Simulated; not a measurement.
`BCO[SiH2][AlH2]` + HCl → `[AlH2][SiH2]Cl` + `BCO`  (ligand exchange at the Si–O bond)

Calculated with an electronic-structure code (gas phase, PBE0-D4/def2-TZVP geometries, no zero-point term in ΔE). CCSD(T)/CBS adds triple-zeta CCSD(T) − MP2 to the extrapolated MP2 energy (def2 sets, frozen cores). This one scheme is used for every species. One conformer a species, not always the lowest. Close contacts that the SMILES don't draw, and that count in the energies: O···B 1.68 Å in `BCO`.

```tsv
species	MP2/def2-TZVPP energy (Eh)
`BCO[SiH2][AlH2]`	-673.68863
HCl	-460.30264
`[AlH2][SiH2]Cl`	-993.13142
`BCO`	-140.86934
```

Q: Work out ΔE.

A: ΔE = (-993.13142) + (-140.86934) − (-673.68863) − (-460.30264) = -0.00949 Eh = -0.26 eV. CCSD(T)/CBS gives -0.20 eV.

Largest T1 diagnostic among the species: 0.012.

The D4 term adds +0.06 eV with B3LYP and +0.04 eV with PBE0; it sums over pairs of atoms, weighted by their polarisabilities, and B3LYP, whose exchange is more repulsive, gets the larger term. In def2-TZVPP, CCSD(T) changes the Hartree–Fock value by −0.27 eV (the triples alone add −0.05 eV) and MP2 changes it by −0.34 eV.

B3LYP here is the variant with VWN-RPA as its local correlation; programs differ in this.

Wall-clock times of runs on species here (2 to 13 atoms): PBE0-D4/def2-TZVPP single point (4 runs), 0.2 to 4.1 s each on 2 to 4 threads; PBE0-D4/def2-TZVP vibrational analysis (3 runs), 1.5 to 69 s each on 2 threads. They ran on Arm Neoverse V1 or Arm Neoverse V2 (where recorded). Some hosts were shared, and the program was a development build.
